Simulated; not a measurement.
Reaction (substitution at a C–C bond): `CC1=C(Cl)[SiH2]1` + `[SiH3]CS` → `CSC[SiH3]` + `ClC1=C[SiH2]1`

Gas-phase electronic energies from the program, PBE0-D4/def2-TZVP geometries. CCSD(T)/CBS is the MP2 limit (def2-TZVPP, def2-QZVPP) plus CCSD(T) − MP2 in def2-TZVPP, frozen cores. Functionals use def2-TZVPP. Each species was taken in one conformer, which may not be the lowest.

```tsv
level	ΔE (kJ/mol)
r2SCAN0-D4	26.1
ωB97X-V	24.0
HF/def2-SVP	35.6
SCS-MP2/def2-QZVPP	23.6
```

Question: What does CCSD(T)/CBS give? (An estimate is asked.)

Answer: The calculation gave: +23.5 kJ/mol. The listed levels differ from it by 2.6, 0.5, 12.1, 0.1 kJ/mol.

Largest T1 diagnostic among the species: 0.013.

At CCSD(T), def2-SVP lies +13.4 kJ/mol from the extrapolated value and def2-TZVPP +2.1 kJ/mol. Leaving LDA and LC-ωPBE aside and taking each functional with its dispersion term where it has one, the values, not all of them listed here, spread over 3.8 kJ/mol, from ωB97M-V to B97M-V. LDA lies +5.3 kJ/mol from PBE without D4.

CCSD(T)/CBS has its own doubt, a few kJ/mol and more with outer-core shells, so smaller differences from it don't rank the levels.

Wall times of runs on species here (7 to 12 atoms): CCSD(T)/def2-SVP single point (4 runs), 1.7 to 3.4 s each; PBE0-D4/def2-TZVP vibrational analysis (4 runs), 88 s to 2.2 min each. They ran on 2 to 4 threads of various Arm Neoverse and Intel Xeon processors. The hosts were shared, so the times are rough. The program was a development build.
